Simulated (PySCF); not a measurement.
Compound: C6H12N (doublet state).
Atom-mapped SMILES: `[H]/[N:3]=[C:2](\[CH3:1])[CH:4][CH:5]([CH3:6])[CH3:7]` (hydrogens: H8, H9, H10 on C1; H11 on N3; H12 on C4; H13 on C5; H14, H15, H16 on C6; H17, H18, H19 on C7)

Cartesian coordinates in Å at the GFN2-xTB level; atoms count from 1:
```xyz
19
C6H12N angstrom
C      2.567   -0.723   -0.967
C      1.503   -0.033   -0.143
N      1.786    0.686    0.903
C      0.165   -0.177   -0.517
C     -0.960    0.420    0.243
C     -1.679   -0.683    1.036
C     -1.946    1.110   -0.703
H      2.147   -1.209   -1.843
H      3.313    0.003   -1.292
H      3.072   -1.473   -0.358
H      2.781    0.728    1.111
H     -0.079   -0.776   -1.382
H     -0.546    1.144    0.949
H     -2.510   -0.259    1.592
H     -2.063   -1.447    0.362
H     -0.990   -1.148    1.736
H     -1.446    1.895   -1.265
H     -2.367    0.394   -1.406
H     -2.759    1.556   -0.135
```

The hyperfine couplings belong to this conformer and change with its torsions.

The calculation used UKS B3LYP, pcH-1 on C H N, non-relativistic, mean-field spin-orbit, GIAO (PySCF). Geometry: GFN2-xTB, one conformer, isolated molecule. A GFN2-xTB geometry isn't a minimum of the functional, and hyperfine couplings can be far from their values at a DFT geometry. The SCF solution wasn't tested for stability.

Principal values of hyperfine tensors in MHz (contact and dipolar terms together), for some of the nuclei:

```csv
atom,isotope,A1,A2,A3
C4,13C,2.34,3.85,175.55
H12,1H,-74.22,-46.79,-17.59
C2,13C,-69.39,-37.03,-30.82
H11,1H,-59.35,-36.78,-0.25
C7,13C,22.44,22.51,29.46
C5,13C,-22.03,-19.83,-19.32
N3,14N,-5.89,-5.03,59.42
H14,1H,13.56,14.58,19.51
```

(1) Split each tensor into its isotropic and traceless parts, and turn a_iso into mT with g = 2.0033.

(2) What spin density at the nucleus of C4 lies behind its contact coupling (g_N = 1.40482)?

(3) C6 (13C, g_N = 1.40482) isn't in the table. Its spin density at the nucleus is 0.03842 bohr⁻³. What is its contact coupling?

(4) Which nucleus of the table has the largest anisotropic coupling, and what is its form?

(5) In a single crystal, with the field along each principal axis of the tensor of C4 in turn, what first-order splitting does this nucleus give (isotropic g, quadrupole terms neglected)?

Results:

(1) a_iso = (A1 + A2 + A3)/3, Ti = Ai − a_iso; 1 mT corresponds to 28.039 MHz.

```
atom  a_iso (MHz)  a_iso (mT)      T1      T2      T3
  C4        60.58       2.161  -58.24  -56.73  114.97
 H12       -46.20      -1.648  -28.02   -0.59   28.61
  C2       -45.75      -1.632  -23.64    8.72   14.92
 H11       -32.13      -1.146  -27.23   -4.66   31.88
  C7        24.80       0.885   -2.36   -2.30    4.66
  C5       -20.39      -0.727   -1.64    0.56    1.08
  N3        16.17       0.577  -22.06  -21.20   43.26
 H14        15.89       0.567   -2.32   -1.30    3.63
```

(2) a_FC = (2μ0/3) gₑ μB g_N μN ρ(0)/(2S·h) = 800.24 MHz × g_N × ρ(0)/(2S), with ρ in bohr⁻³. With a_FC = 60.58 MHz and 2S = 1, ρ(0) = 0.05389 bohr⁻³.

(3) By the same relation, a_FC = 43.2 MHz. Its full tensor has the principal values 39.56, 39.71, 50.30 MHz.

(4) C4: -58.2, -56.7, 115.0 MHz, axial, in the ratio −1:−1:+2, the form that spin in one p orbital centred on that nucleus gives.

(5) 2 lines (I = 1/2), spaced by |A_i|/(g × 13.996): 0.08, 0.14, 6.26 mT along the axes of A1, A2 and A3.

Run time: the PySCF run behind this (19 atoms in its input) needed 87 s of wall time on one thread of Arm Neoverse V2, with a peak memory of 1 GiB. The host was shared with other jobs.
